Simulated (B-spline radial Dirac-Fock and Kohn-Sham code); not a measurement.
Magnetic form factor of the 4f shell of Th³¹⁺

System: thorium as Th³¹⁺ in the configuration 1s2 2s2 2p6 3s2 3p6 3d10 4s2 4p6 4d10 4f13.

Calculated with a radial atomic solver, using Dirac-Fock orbitals of the configuration average with a finite nucleus. ⟨j_K⟩ is the integral of the 4f radial density with the spherical Bessel function j_K(4πsr), s = sin θ/λ.

Hund's rules give S = 1/2, L = 3, J = 7/2 for 4f13, so g = 1.143, and the dipole approximation is F = ⟨j0⟩ + C₂⟨j2⟩ with C₂ = (2 − g)/g = 0.750.

```
s (Å⁻¹)    ⟨j0⟩    ⟨j2⟩    ⟨j4⟩    ⟨j6⟩  F (dipole)
      0  1.0000  0.0000  0.0000  0.0000      1.0000
   0.05  0.9974  0.0010  0.0000  0.0000      0.9982
    0.1  0.9897  0.0041  0.0000  0.0000      0.9928
   0.15  0.9770  0.0092  0.0000  0.0000      0.9838
    0.2  0.9594  0.0161  0.0001  0.0000      0.9715
   0.25  0.9373  0.0247  0.0003  0.0000      0.9559
    0.3  0.9110  0.0349  0.0005  0.0000      0.9372
   0.35  0.8808  0.0464  0.0009  0.0000      0.9156
    0.4  0.8473  0.0589  0.0016  0.0000      0.8915
   0.45  0.8108  0.0723  0.0024  0.0001      0.8650
    0.5  0.7718  0.0863  0.0036  0.0001      0.8365
    0.6  0.6884  0.1149  0.0069  0.0003      0.7746
    0.7  0.6012  0.1427  0.0117  0.0006      0.7082
    0.8  0.5136  0.1680  0.0180  0.0013      0.6396
    0.9  0.4289  0.1895  0.0259  0.0023      0.5710
      1  0.3495  0.2063  0.0349  0.0038      0.5042
    1.1  0.2772  0.2178  0.0449  0.0058      0.4406
    1.2  0.2131  0.2242  0.0553  0.0085      0.3812
    1.4  0.1108  0.2225  0.0759  0.0156      0.2777
    1.6  0.0411  0.2059  0.0934  0.0248      0.1955
```

Radial moments of the shell: ⟨r²⟩ = 0.1405, ⟨r⁴⟩ = 0.03306, ⟨r⁶⟩ = 0.01180 in powers of bohr.
